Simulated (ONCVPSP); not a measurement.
**Pseudopotential generation for francium: ONCV, PBE, scalar-relativistic.**

Input for ONCVPSP 4.0.1:

```
# ATOM AND REFERENCE CONFIGURATION
# atsym  z   nc   nv     iexc    psfile
  Fr 87.00   15    1        4      upf
#
#   n    l    f
    1    0    2.00
    2    0    2.00
    2    1    6.00
    3    0    2.00
    3    1    6.00
    3    2   10.00
    4    0    2.00
    4    1    6.00
    4    2   10.00
    4    3   14.00
    5    0    2.00
    5    1    6.00
    5    2   10.00
    6    0    2.00
    6    1    6.00
    7    0    1.00
#
# PSEUDOPOTENTIAL AND OPTIMIZATION
# lmax
    2
#
#   l,   rc,      ep,       ncon, nbas, qcut
    0    1.70    0.00    4    8    4.00
    1    3.10    0.27    4    8    3.20
    2    1.40    0.21    4    8    7.00
#
# LOCAL POTENTIAL
# lloc, lpopt,  rc(5),   dvloc0
    4    2    1.00    4.00
#
# VANDERBILT-KLEINMAN-BYLANDER PROJECTORs
# l, nproj, debl
    0    2    2.20
    1    2    2.40
    2    2    2.40
#
# MODEL CORE CHARGE
# icmod, fcfact, rcfact
    0    0.00    0.00
#
# LOG DERIVATIVE ANALYSIS
# epsh1, epsh2, depsh
   -2.00    5.00    0.02
#
# OUTPUT GRID
# rlmax, drl
    6.00    0.01
#
# TEST CONFIGURATIONS
# ncnf
    2
# nvcnf
#   n    l    f
    1
    7    0    0.50
#
    2
    7    0    0.00
    7    1    1.00
#
```

Command:

```bash
oncvpsp.x < Fr.dat > Fr.out
```

Resulting log (shortened: citation, most of the input echo, consistency checks and plot data are left out):

```
[... start of the log left out ...]
         0.00001     0.00027       58.64

Calculating optimized projector #   2

 for l=   0

    Fraction of norm inside rc  0.081683
    Optimizing pswf for qcut=   3.99 a_B^-1,  ecut=   7.95 Ha
    Residual kinetic energy error=  1.62D-02 Ha

    Energy error per electron        Cutoff
         Ha          eV             Ha
         0.01000     0.27211        8.74
         0.00100     0.02721       20.07
         0.00010     0.00272       58.07
         0.00001     0.00027       85.30

   Wellstate for l =  1  n =  7
     eigenvalue =   0.2700
     asymptotic potential =   0.7700
     half-point radius =  5.2775

   Wellstate for l =  1  n =  9
     eigenvalue =   2.6700
     asymptotic potential =   3.1700
     half-point radius =  4.8951

Calculating optimized projector #   1

 for l=   1

    Fraction of norm inside rc  0.181004
    Optimizing pswf for qcut=   3.20 a_B^-1,  ecut=   5.13 Ha
    Residual kinetic energy error=  1.27D-01 Ha
 ERROR pspot:  first pseudo wave function has node,          program will stop
 ERROR pspot: try changing psp parameters for this l
```

The run stopped because the optimised pseudo-wave of the first projector has a node, so the radial equation cannot be inverted for a potential.

The run took about 0.69 s on one core of a shared server CPU.
